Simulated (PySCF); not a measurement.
**Si2GeH8NO2F**

Si2GeH8NO2F is a molecule drawn to mimic a surface site (built as: Si site whose three back bonds go to NHSiH3, OGeH3, OH; end group F), neutral, singlet. The structure, one conformer, was relaxed in the gas phase by PBE0-D3(BJ)/def2-SVP. No frequency run checks that it is a minimum.

SMILES: O[Si](F)(N[SiH3])[O][GeH3]

```xyz
15

Si   -0.090   -0.690    0.942
N     0.584    0.802    1.405
Si    1.196    1.996    0.286
O     0.046   -0.803   -0.684
Ge   -1.160   -0.786   -2.006
O     0.639   -1.901    1.777
F    -1.683   -0.797    1.266
H     0.769    0.954    2.392
H     0.170    2.324   -0.750
H     2.440    1.567   -0.421
H     1.500    3.223    1.081
H    -0.338   -0.624   -3.291
H    -2.119    0.394   -1.785
H    -1.910   -2.128   -1.981
H     0.191   -2.752    1.790
```
Atom numbers follow the order of the file, from 1.

Shieldings: GIAO PBE0/pcSseg-1. Shifts are against computed references at the same level: H TMS (σ 31.27 ppm), Si TMS (σ 352.0 ppm). Core levels by delta-SCF with SCAN, pcX-2 on the ionised atom and pcseg-1 elsewhere, spin-free X2C (2p3/2 is the spin-free 2p value less a third of a first-order spin-orbit splitting); from the vacuum level, for chosen atoms.

Task: Give the shieldings and core levels atom by atom.

Result: 
```csv
atoms,bonded to,σ (ppm),δ (ppm),core level (eV)
Si1,1 F + 1 N + 2 O,415.5,-63.5,2p3/2 108.53
N2,2 Si + 1 H,253.2,-,1s 404.47
Si3,1 N + 3 H,404.7,-52.7,-
O4,1 Ge + 1 Si,306.7,-,1s 537.68
Ge5,1 O + 3 H,1409.4,-,-
O6,1 Si + 1 H,278.7,-,1s 538.88
F7,1 Si,316.5,-,1s 692.11
H8,1 N,30.97,0.30,-
H9 H10 H11,1 Si,26.67,4.59,-
H12 H13 H14,1 Ge,26.04,5.22,-
H15,1 O,29.34,1.93,-
```

Values are those of this one static structure, with the three H of a rotating XH3 group averaged; atoms that internal rotation interchanges would show their mean in an NMR spectrum.

Task: Which of O4, O6 holds its core electrons tightest, and by how much against the loosest?

Result: O6 (bonded to 1 Si + 1 H), by 1.21 eV over O4 (bonded to 1 Ge + 1 Si).

Task: By CAM-B3LYP/def2-SVPD (TDDFT singlets, Tamm-Dancoff triplets, ionisation by delta-SCF), where does absorption start, and what does vertical ionisation take?

Result: The lowest singlet lies at 6.75 eV (f 0.006), the strongest of the first 6 at 7.73 eV (f 0.027), the lowest triplet at 6.43 eV; vertical ionisation takes 10.08 eV.

Shieldings and excitations lack spin-orbit coupling, which matters at and next to atoms heavier than Zn.

Run times: 3 timed runs behind this (inputs of 15 atoms) needed 42 s to 5 min of wall time each, on one thread of Arm Neoverse V1. Among them: PBE0/pcSseg-1 NMR shielding, 42 s; TDDFT CAM-B3LYP/def2-SVPD, 5 min. This isn't a like-for-like benchmark. The hosts were shared, so the times are rough.
